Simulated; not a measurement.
Species: the californium ion Cf14+. Configuration: [Hg] 5f3 6p1 (the NIST ground configuration).

Calculated with a radial shooting solver on a logarithmic mesh with Libxc functionals: scalar-relativistic Kohn-Sham, exchange-only LDA, spin-polarised, spherical densities, point nucleus; open shells are filled with parallel spins first (spin-orbit coupling, left out, can overturn this in heavy ions).

Energy parts (eV):
part                   energy
total              -894295.14
kinetic            1086511.39
electron-nucleus  -2274599.54
Hartree             307243.72
exchange            -13450.71

Orbitals (lengths in bohr, moments of r in powers of bohr; r(max) is where P^2 peaks; r(90%) holds 90 % of the orbital's charge):
orbital  occ.  eigenvalue (eV)      <r^2>  <1/r>  r(90%)    r(max)
1s up       1        -135997.6  0.0002172  138.9  0.0231  0.007190
1s down     1        -135997.5  0.0002172  138.9  0.0231  0.007190
2s up       1        -26275.02   0.003219  32.73  0.0814   0.04364
2s down     1        -26274.93   0.003219  32.73  0.0814   0.04364
2p up       3        -21323.18   0.002993  26.20  0.0809   0.03808
2p down     3        -21323.07   0.002993  26.20  0.0809   0.03808
3s up       1        -6960.858    0.02066  11.97   0.197    0.1241
3s down     1        -6960.184    0.02066  11.97   0.197    0.1241
3p up       3        -5608.181    0.02280  10.16   0.210    0.1287
3p down     3        -5607.475    0.02280  10.16   0.210    0.1287
3d up       5        -4555.507    0.01909  9.353   0.198    0.1055
3d down     5        -4554.923    0.01909  9.354   0.198    0.1055
4s up       1        -2027.213    0.09396  5.247   0.412    0.2754
4s down     1        -2026.674    0.09396  5.246   0.412    0.2754
4p up       3        -1586.577     0.1119  4.522   0.453    0.2978
4p down     3        -1586.055     0.1118  4.523   0.453    0.2978
4d up       5        -1186.010     0.1210  4.084   0.479    0.3002
4d down     5        -1185.433     0.1209  4.085   0.478    0.3002
4f up       7        -776.1192     0.1152  3.749   0.484    0.2570
4f down     7        -775.3607     0.1151  3.750   0.483    0.2570
5s up       1        -658.1267     0.3808  2.437   0.821    0.5609
5s down     1        -655.8512     0.3797  2.442   0.820    0.5604
5p up       3        -515.1780     0.4829  2.091   0.929    0.6257
5p down     3        -512.4107     0.4810  2.097   0.927    0.6249
5d up       5        -375.3909     0.6224  1.792    1.07    0.6934
5d down     5        -372.1729     0.6190  1.798    1.06    0.6920
5f up       3        -240.4826     0.9154  1.432    1.32    0.8001
5f down     0        -236.7560     0.9097  1.438    1.32    0.7967
6s up       1        -279.0376      1.414  1.200    1.57     1.101
6s down     1        -274.8776      1.415  1.200    1.57     1.100
6p up       1        -231.7437      1.815  1.042    1.77     1.251
6p down     0        -227.6954      1.824  1.039    1.78     1.251

The highest occupied level is 6p up at -231.74 eV. The configuration is held as typed, so some empty levels lie below it. Summed over all electrons, <r^2> = 21.32 bohr^2, which gives a Langevin (diamagnetic) susceptibility term of -16.9 x 10^-6 cm^3/mol. Spin moment in Bohr magnetons: 4. For comparison, the ionisation energy in NIST's Atomic Spectra Database is 265 eV (theoretical). In exact Kohn-Sham theory the highest level is minus the ionisation energy, but local and semilocal functionals leave it too shallow, through self-interaction and a potential that decays too fast; potentials with the right tail come closer. The density falls to 0.001 e/bohr^3 at r = 2.33 bohr.

Cost: the run behind this took 0.37 s of wall time on one thread (processor not recorded).
